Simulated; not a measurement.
Gas-phase electronic energies from the program, PBE0-D4/def2-TZVP geometries. CBS: MP2 limit from def2 TZ/QZ plus the TZ coupled-cluster correction, frozen cores. This one scheme is used for every species. Functionals use def2-TZVPP. B3LYP here is the variant with VWN-RPA as its local correlation; programs differ in this. For Ge outer-core shells are correlated without core-valence functions, which leaves a few kJ/mol of doubt a bond. Scalar relativity is left out up to krypton. Each species was taken in one conformer, which may not be the lowest.

Consider the substitution at a C–N bond: `B[N]([GeH3])C=C` + `C#CO` → `C#COC=C` + `B[NH][GeH3]`.

| level | ΔE (kcal/mol) | difference from CCSD(T)/CBS |
| --- | --- | --- |
| PBE-D4 | 4.8 | -0.6 |
| r2SCAN-D4 | 4.2 | -1.2 |
| PBE0-D4 | 5.2 | -0.2 |
| B3LYP-D4 | 4.2 | -1.2 |
| ωB97X-V | 3.8 | -1.6 |
| ωB97M-V | 4.2 | -1.2 |
| B2PLYP | 3.6 | -1.8 |
| PBE | 3.7 | -1.7 |
| r2SCAN | 4.0 | -1.4 |
| PBE0 | 4.3 | -1.1 |
| B3LYP | 2.5 | -2.9 |
| HF/def2-TZVPP | 1.9 | -3.5 |
| MP2/def2-TZVPP | 5.8 | 0.4 |
| SCS-MP2/def2-TZVPP | 4.7 | -0.7 |
| CCSD/def2-TZVPP | 4.7 | -0.7 |
| CCSD(T)/def2-TZVPP | 5.0 | -0.4 |
| HF/def2-QZVPP | 1.9 | -3.5 |
| MP2/def2-QZVPP | 6.0 | 0.6 |
| SCS-MP2/def2-QZVPP | 4.8 | -0.6 |
| HF/CBS(def2) | 1.9 | -3.5 |
| MP2/CBS(def2) | 6.2 | 0.8 |
| CCSD/CBS(def2) | 5.0 | -0.4 |
| CCSD(T)/CBS | 5.4 | 0 |

Largest T1 diagnostic among the species: 0.013.

The D4 term adds +1.7 kcal/mol with B3LYP and +0.9 kcal/mol with PBE0; it sums over pairs of atoms, weighted by their polarisabilities, and B3LYP, whose exchange is more repulsive, gets the larger term. In def2-TZVPP, CCSD(T) changes the Hartree–Fock value by +3.1 kcal/mol (the triples alone add +0.3 kcal/mol) and MP2 changes it by +3.9 kcal/mol.

CCSD(T)/CBS has its own doubt, a few kJ/mol and more with outer-core shells, so smaller differences from it don't rank the levels.

Wall times of runs on species here (5 to 13 atoms): PBE-D4/def2-TZVPP single point (4 runs), 0.5 to 9.5 s each on 2 to 4 threads, plus one NVIDIA H100 GPU for one of the runs; B97M-V/def2-TZVPP single point (2 runs), 1.4 to 9.5 s each on 2 to 4 threads; MP2/def2-QZVPP single point (3 runs), 14 to 24 s each on 2 threads, plus one NVIDIA H100 GPU for one of the runs; PBE0-D4/def2-TZVP vibrational analysis (2 runs), 10 s to 1.7 min each on 2 to 4 threads. They ran on AMD EPYC 7R13 or Arm Neoverse V2 (where recorded). Some hosts and some GPUs were shared with other jobs. The program was a development build.
